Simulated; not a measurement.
Results of a calculation; reference values are marked as such.
All-electron atom: neutral meitnerium in [Rn] 5f14 6d7 7s2 (a chosen configuration; the ground configuration is not known). Level of theory: Dirac Kohn-Sham, PBEsol, spin-unpolarised, spherical densities, point nucleus; open shells are shared between the two j in proportion to 2j + 1 (a radial shooting solver on a logarithmic mesh with Libxc functionals).

X-ray form factor f0, the Fourier transform of the density (f0(0) = 109):

sin(theta)/lambda (1/angstrom)  f0 (electrons)
0.05                                   107.542
0.1                                    103.730
0.15                                    98.708
0.2                                     93.393
0.25                                    88.235
0.3                                     83.377
0.4                                     74.610
0.5                                     67.038
0.6                                     60.579
0.8                                     50.504
1                                       43.261
1.25                                    36.707
1.5                                     31.699
2                                       23.871

Run time: the run behind this took 0.26 s of wall time on one thread (processor not recorded).
